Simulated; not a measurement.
Isolated molecules relaxed with PBE0-D4/def2-TZVP; ΔE leaves out vibrations. CCSD(T)/CBS is the MP2 limit (def2-TZVPP, def2-QZVPP) plus CCSD(T) − MP2 in def2-TZVPP, frozen cores. Functionals use def2-TZVPP. def2 core potentials past Kr. For In outer-core shells are correlated without core-valence functions, which leaves a few kJ/mol of doubt a bond. Each species was taken in one conformer, which may not be the lowest.

Reaction (substitution at a C–N bond): `BN(C)CC` + `[OH][In]([F])[SH]` → `C[O][In]([F])[SH]` + `BNCC`

`BN(C)CC`:

Cartesian coordinates in Å:
```
B -0.454 -1.557 0.286
N -0.500 -0.255 -0.184
C -1.615 0.241 -0.963
C 0.508 0.774 0.017
C 1.721 0.355 0.812
H 0.475 -1.946 0.927
H -1.374 -2.281 0.029
H -1.280 0.583 -1.949
H -2.353 -0.547 -1.096
H -2.092 1.092 -0.462
H 0.027 1.631 0.508
H 0.826 1.137 -0.970
H 2.403 1.204 0.894
H 2.254 -0.466 0.331
H 1.452 0.035 1.820
```

`[OH][In]([F])[SH]`:

Z-matrix (Å, degrees):
```
In
F 1 1.952
S 1 2.344 2 118.1
O 1 1.963 2 112.4 3 180.0
H 3 1.346 1 91.4 2 -0.1
H 4 0.962 1 110.9 2 0.1
```

`C[O][In]([F])[SH]`:

```xyz
9

C    -1.210   -1.132   -0.491
O    -0.008   -0.423   -0.705
In    0.702    0.833    0.624
F    -0.405    0.891    2.226
S     2.634    2.152    0.462
H    -1.609   -1.024    0.523
H    -1.977   -0.786   -1.194
H    -1.035   -2.197   -0.675
H     2.908    1.686   -0.770
```

`BNCC`:

Z-matrix (Å, degrees):
```
C
N 1 1.448
C 1 1.517 2 112.7
H 1 1.092 2 107.3 3 -121.6
H 1 1.097 2 109.8 3 122.5
B 2 1.383 1 127.1 3 117.0
H 2 1.009 1 113.6 3 -61.7
H 3 1.094 1 111.1 2 59.7
H 3 1.092 1 110.7 2 -60.3
H 3 1.093 1 110.7 2 179.3
H 6 1.197 2 118.9 1 -179.2
H 6 1.199 2 118.9 1 0.9
```

| species | PBE-D4 energy (Eh) |
| --- | --- |
| `BN(C)CC` | -199.75573 |
| `[OH][In]([F])[SH]` | -764.43890 |
| `C[O][In]([F])[SH]` | -803.68931 |
| `BNCC` | -160.49256 |

Q: Work out ΔE.

A: ΔE = (-803.68931) + (-160.49256) − (-199.75573) − (-764.43890) = 0.01276 Eh = +33.5 kJ/mol. CCSD(T)/CBS gives +36.3 kJ/mol.

Largest T1 diagnostic among the species: 0.016.

In def2-TZVPP, CCSD(T) changes the Hartree–Fock value by +18.2 kJ/mol (the triples alone add +1.9 kJ/mol) and MP2 changes it by +23.5 kJ/mol. The D4 term adds +5.0 kJ/mol with B3LYP and +2.7 kJ/mol with PBE0; it sums over pairs of atoms, weighted by their polarisabilities, and B3LYP, whose exchange is more repulsive, gets the larger term.

B3LYP here is the variant with VWN-RPA as its local correlation; programs differ in this.

Wall times of runs on species here (6 to 15 atoms): PBE-D4/def2-TZVPP single point (4 runs), 2.1 to 12 s each on 2 to 4 threads; PBE0-D4/def2-TZVPP single point (4 runs), 2.5 to 10 s each on 2 to 4 threads; CCSD(T)/def2-QZVPP single point, 9.5 s on one NVIDIA H100 GPU, with 2 threads; PBE0-D4/def2-TZVP relaxation (4 runs), 28 s to 1.8 min each on 2 to 4 threads; CCSD(T)/def2-TZVPP single point (4 runs), 5.5 s to 14 min each on 2 to 4 threads, plus one NVIDIA H100 GPU for one of the runs; PBE0-D4/def2-TZVP vibrational analysis (3 runs), 2 to 17 min each on 2 to 4 threads. They ran on various AMD EPYC and Intel Xeon processors (where recorded). Some hosts and some GPUs were shared with other jobs. The program was a development build.
